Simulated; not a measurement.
Saddle height: PBE against PBE0 for 14 period-3 main-group species (kcal/mol; each level at its own relaxed geometries; where no basis is named, def2-TZVP; DFT functionals carry a dispersion term only where D3 is named).

| species | quantity | PBE |
|---|---|---|
| C2H7FSi (SMILES FCC[SiH3]), singlet | Cs saddle (; mode on H atoms) above the Cs minimum | 1.3 |
| O(SiH3)2, singlet | Cs saddle (bent, 149°; mode on H atoms) above the Cs minimum | 0.2 |
| SiF3(CH3), singlet | C3v saddle (tetrahedral; mode on H atoms) above the C3v minimum | 1.0 |
| CH7FSi2 (SMILES FC[SiH2][SiH3]), singlet | Cs saddle (; mode on H atoms) above the C1 minimum | 1.1 |
| C2H7AlO (SMILES C[O][AlH][CH3]), singlet | Cs saddle (; mode on H atoms) above the Cs minimum | 0.1 |
| Si(CH3)2, singlet | Cs saddle (bent, 99°; mode on H atoms) above the C2 minimum | 0.4 |
| C3H8Si (SMILES C/C=C\[SiH3]), singlet | Cs saddle (; mode on H atoms) above the Cs minimum | 1.6 |
| C3H10Si (SMILES CC[SiH2]C), singlet | Cs saddle (; mode on H atoms) above the Cs minimum | 2.3 |
| CH5NSi2 (SMILES [SiH3]C1=N[SiH2]1), singlet | Cs saddle (; mode on H atoms) above the Cs minimum | 0.9 |
| CH6OSi2 (SMILES O=C([SiH3])[SiH3]), singlet | C2v saddle (; mode on H atoms) above the C2 minimum | 0.1 |
| CH8Si3 (SMILES C1[SiH2][SiH2][SiH2]1), singlet | C2v saddle (; mode on H atoms) above the Cs minimum | 1.0 |
| C3H12Si2 (SMILES CC(C)([SiH3])[SiH3]), singlet | Cs saddle (; mode on H atoms) above the C2v minimum | 1.9 |
| CH2(SiH3)2, singlet | Cs saddle (tetrahedral; mode on H atoms) above the C2v minimum | 1.0 |
| SiCl2(CH3)2, singlet | Cs saddle (tetrahedral; mode on H atoms) above the C2v minimum | 1.4 |

In which direction, and by how much, should these PBE values differ from PBE0?

Over these rows PBE lies above PBE0 in 1 and below it in 8. Mean signed difference -0.03 kcal/mol (median -0.05), mean absolute 0.05 kcal/mol. Range: -0.1 (C2H7FSi (SMILES FCC[SiH3]), singlet) to +0.1 (CH5NSi2 (SMILES [SiH3]C1=N[SiH2]1), singlet); nearest: O(SiH3)2, singlet; C2H7AlO (SMILES C[O][AlH][CH3]), singlet; C3H8Si (SMILES C/C=C\[SiH3]), singlet; CH6OSi2 (SMILES O=C([SiH3])[SiH3]), singlet; CH2(SiH3)2, singlet.

```json
[
 {"species": "C2H7FSi (SMILES FCC[SiH3]), singlet", "quantity": "Cs saddle (; mode on H atoms) above the Cs minimum", "PBE": "1.3", "PBE0": "1.3", "PBE − PBE0": "-0.1"},
 {"species": "SiF3(CH3), singlet", "quantity": "C3v saddle (tetrahedral; mode on H atoms) above the C3v minimum", "PBE": "1.0", "PBE0": "1.1", "PBE − PBE0": "-0.1"},
 {"species": "CH7FSi2 (SMILES FC[SiH2][SiH3]), singlet", "quantity": "Cs saddle (; mode on H atoms) above the C1 minimum", "PBE": "1.1", "PBE0": "1.1", "PBE − PBE0": "-0.1"},
 {"species": "Si(CH3)2, singlet", "quantity": "Cs saddle (bent, 99°; mode on H atoms) above the C2 minimum", "PBE": "0.4", "PBE0": "0.4", "PBE − PBE0": "-0.1"},
 {"species": "C3H10Si (SMILES CC[SiH2]C), singlet", "quantity": "Cs saddle (; mode on H atoms) above the Cs minimum", "PBE": "2.3", "PBE0": "2.4", "PBE − PBE0": "-0.1"},
 {"species": "CH8Si3 (SMILES C1[SiH2][SiH2][SiH2]1), singlet", "quantity": "C2v saddle (; mode on H atoms) above the Cs minimum", "PBE": "1.0", "PBE0": "1.1", "PBE − PBE0": "-0.1"},
 {"species": "C3H12Si2 (SMILES CC(C)([SiH3])[SiH3]), singlet", "quantity": "Cs saddle (; mode on H atoms) above the C2v minimum", "PBE": "1.9", "PBE0": "1.9", "PBE − PBE0": "-0.1"},
 {"species": "SiCl2(CH3)2, singlet", "quantity": "Cs saddle (tetrahedral; mode on H atoms) above the C2v minimum", "PBE": "1.4", "PBE0": "1.5", "PBE − PBE0": "-0.1"},
 {"species": "O(SiH3)2, singlet", "quantity": "Cs saddle (bent, 149°; mode on H atoms) above the Cs minimum", "PBE": "0.2", "PBE0": "0.2", "PBE − PBE0": "0.0"},
 {"species": "C2H7AlO (SMILES C[O][AlH][CH3]), singlet", "quantity": "Cs saddle (; mode on H atoms) above the Cs minimum", "PBE": "0.1", "PBE0": "0.1", "PBE − PBE0": "0.0"},
 {"species": "C3H8Si (SMILES C/C=C\\[SiH3]), singlet", "quantity": "Cs saddle (; mode on H atoms) above the Cs minimum", "PBE": "1.6", "PBE0": "1.6", "PBE − PBE0": "0.0"},
 {"species": "CH6OSi2 (SMILES O=C([SiH3])[SiH3]), singlet", "quantity": "C2v saddle (; mode on H atoms) above the C2 minimum", "PBE": "0.1", "PBE0": "0.1", "PBE − PBE0": "0.0"},
 {"species": "CH2(SiH3)2, singlet", "quantity": "Cs saddle (tetrahedral; mode on H atoms) above the C2v minimum", "PBE": "1.0", "PBE0": "1.0", "PBE − PBE0": "0.0"},
 {"species": "CH5NSi2 (SMILES [SiH3]C1=N[SiH2]1), singlet", "quantity": "Cs saddle (; mode on H atoms) above the Cs minimum", "PBE": "0.9", "PBE0": "0.9", "PBE − PBE0": "+0.1"}
]
```

Energies are electronic, between relaxed structures, without zero-point terms. PBE0 is itself an approximate functional, so these are differences between two approximations. How the rows were picked: each rests on the lowest structure that PBE0 found for a species, and only if it has the bonds drawn (isomer and cluster sets apart). 55 such values of this class stand on points that pass the checks (modes over 15 cm⁻¹, clear bonding, no singlet with degenerate open orbitals and, where defined, T1 under 0.022 for singlets or 0.03 for open shells and <S²> within 0.1 of the pure value); species with a large T1 in CCSD(T) are not taken. For 49 of them PBE reaches like points (same bonds, angles within 12°, torsions within 30°, angle sums at three-coordinate atoms within 8°) that pass too; the other 6 are left out, so the spread may be understated. These 14, one a species, are a random draw from those not tabulated elsewhere. Differences are taken before rounding.
